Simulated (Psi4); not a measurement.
Input for Psi4 (isopropoxy radical, with one methyl C–H bond stretched to 1.3 times its length):
```
memory 2 GB

molecule mol {
0 2
  C    -1.153561   -0.849731    0.007850
  C    -0.057857    0.220170   -0.206277
  C     1.362176   -0.391880   -0.209078
  O    -0.194521    1.310222    0.509493
  H    -1.025584   -1.277119    0.999685
  H    -1.076431   -1.637088   -0.736138
  H    -2.138075   -0.392715   -0.042456
  H    -0.211267    0.560326   -1.267458
  H     1.616823   -0.931418    1.072695
  H     1.443173   -1.178534   -0.953400
  H     2.101742    0.378909   -0.408049
}

set basis def2-svp
set reference uks

energy('cam-b3lyp')
print_variables()
```

Question: What does this run give for the <S^2>, total energy, nuclear repulsion energy, dipole moment?

Answer: 
| Quantity | Result |
|---|---|
| <S^2> | 0.754 |
| total energy | -193.4040 Eh |
| nuclear repulsion energy | 125.2884 Eh |
| dipole moment | 2.01 D |

These values belong to the state on which the SCF converged, which isn't shown to be the lowest.
